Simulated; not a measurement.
Program: an electronic-structure code. Geometries: PBE0-D4/def2-TZVP. ΔE: electronic, gas phase. CCSD(T)/CBS adds triple-zeta CCSD(T) − MP2 to the extrapolated MP2 energy (def2 sets, frozen cores). This one scheme is used for every species. DFT in def2-TZVPP. B3LYP here is the variant with VWN-RPA as its local correlation; programs differ in this. Each species was taken in one conformer, which may not be the lowest.

Consider the hydrogenolysis of a B–C bond: `CB[Si](F)(F)F` + H₂ → `B[Si](F)(F)F` + CH₄.

**Question.** Is it downhill or uphill in electronic energy at CCSD(T)/CBS, and by how much? (Best estimate.)

**Answer.** The program gave: Downhill: ΔE = -0.13 eV.

**Question.** What do these levels give: LDA (SPW92), BLYP-D4, B97M-V, PBE0-D4, B3LYP-D4, r2SCAN0-D4, ωB97X-V, B3LYP, LC-ωPBE, RPA@PBE/def2-TZVPP, CCSD/def2-TZVPP, SCS-MP2/def2-QZVPP? (Estimate.)

**Answer.** Computed: LDA (SPW92) 0.06, BLYP-D4 -0.07, B97M-V -0.11, PBE0-D4 -0.07, B3LYP-D4 -0.11, r2SCAN0-D4 -0.09, ωB97X-V -0.13, B3LYP -0.19, LC-ωPBE -0.14, RPA@PBE/def2-TZVPP -0.18, CCSD/def2-TZVPP -0.20, SCS-MP2/def2-QZVPP -0.17 eV.

Largest T1 diagnostic among the species: 0.012.

Leaving LDA and LC-ωPBE aside and taking each functional with its dispersion term where it has one, the values, not all of them listed here, spread over 0.19 eV, from BHLYP-D4 to revPBE-D4. LDA lies +0.12 eV from PBE without D4. From PBE to PBE0 (25 % exact exchange), in def2-TZVPP and without D4, ΔE moves by −0.06 eV.

Wall-clock times of runs on species here (2 to 10 atoms): BLYP-D4/def2-TZVPP single point (4 runs), 0.1 to 2.1 s each; BHLYP-D4/def2-TZVPP single point (4 runs), 0.1 to 3 s each; wB97X-V/def2-TZVPP single point (4 runs), 0.15 to 7.5 s each; PBE0-D4/def2-TZVP vibrational analysis (4 runs), 0.15 s to 2.2 min each. They ran on 2 to 4 threads (processor not recorded). The program was a development build.
